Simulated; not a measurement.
Consider the substitution at a C–B bond: `CBOC(C)=O` + `[OH][In]([Cl])[Br]` → `C[O][In]([Cl])[Br]` + `BOC(C)=O`.

Computed with an electronic-structure code on PBE0-D4/def2-TZVP structures; ΔE is electronic, products minus reactants. CCSD(T)/CBS is the MP2 limit (def2-TZVPP, def2-QZVPP) plus CCSD(T) − MP2 in def2-TZVPP, frozen cores. def2 core potentials past Kr. For Br, In outer-core shells are correlated without core-valence functions, which leaves a few kJ/mol of doubt a bond. Scalar relativity is left out up to krypton. One conformer a species, not always the lowest.

`CBOC(C)=O`:

```xyz
13

C    -1.186   -2.039    0.723
B     0.016   -1.215    0.183
O    -0.096    0.157    0.151
C     0.962    0.976   -0.139
C     0.497    2.264   -0.735
O     2.093    0.682    0.102
H    -2.045   -1.434    1.017
H    -1.504   -2.782   -0.016
H    -0.856   -2.623    1.591
H     1.018   -1.715   -0.234
H     1.347    2.915   -0.924
H    -0.206    2.748   -0.054
H    -0.042    2.066   -1.664
```

`[OH][In]([Cl])[Br]`:

Z-matrix (Å, degrees):
```
In
O 1 1.962
Br 1 2.427 2 120.5
Cl 1 2.310 2 118.2 3 -180.0
H 2 0.962 1 111.6 3 -180.0
```

`C[O][In]([Cl])[Br]`:

Z-matrix (Å, degrees):
```
C
O 1 1.410
H 1 1.097 2 113.8
H 1 1.095 2 108.7 3 120.1
H 1 1.096 2 110.2 3 -121.3
In 2 1.958 1 122.3 3 15.0
Br 6 2.445 2 118.8 1 -3.8
Cl 6 2.294 2 119.1 1 177.2
```

`BOC(C)=O`:

Cartesian coordinates in Å:
```
B -0.215 1.586 1.224
O -0.110 0.885 0.058
C 0.451 -0.372 0.002
C -0.104 -1.152 -1.142
O 1.293 -0.732 0.764
H -0.610 2.707 1.114
H 0.041 1.068 2.267
H -1.187 -1.241 -1.038
H 0.355 -2.137 -1.177
H 0.085 -0.613 -2.072
```

```json
{"species": "`CBOC(C)=O`", "CCSD(T)/CBS(def2) energy (Eh)": "-293.56968"}
{"species": "`[OH][In]([Cl])[Br]`", "CCSD(T)/CBS(def2) energy (Eh)": "-3298.81138"}
{"species": "`C[O][In]([Cl])[Br]`", "CCSD(T)/CBS(def2) energy (Eh)": "-3338.04885"}
{"species": "`BOC(C)=O`", "CCSD(T)/CBS(def2) energy (Eh)": "-254.28820"}
```

(1) Work out ΔE.

Largest T1 diagnostic among the species: 0.015.

Results:

(1) ΔE = (-3338.04885) + (-254.28820) − (-293.56968) − (-3298.81138) = 0.04401 Eh = +1.20 eV.

From BLYP to BHLYP (50 % exact exchange), in def2-TZVPP and without D4, ΔE moves by +0.04 eV. In def2-TZVPP, CCSD(T) changes the Hartree–Fock value by +0.07 eV (the triples alone add −0.00 eV) and MP2 changes it by +0.13 eV.

Wall times of runs on species here (5 to 13 atoms): PBE0-D4/def2-TZVPP single point (4 runs), 1.7 to 8 s each on 2 to 4 threads; MP2/def2-QZVPP single point (4 runs), 7 to 16 s each on 2 to 4 threads, plus one NVIDIA H100 GPU for one of the runs; CCSD(T)/def2-TZVPP single point (4 runs), 9.5 s to 2.8 min each on 2 to 4 threads, plus one NVIDIA H100 GPU for one of the runs; PBE0-D4/def2-TZVP vibrational analysis (4 runs), 94 s to 2.2 min each on 2 to 4 threads, plus one NVIDIA H100 GPU for one of the runs. They ran on various AMD EPYC, Arm Neoverse and Intel Xeon processors (where recorded). Some hosts and some GPUs were shared, so the times are rough. The program was a development build.
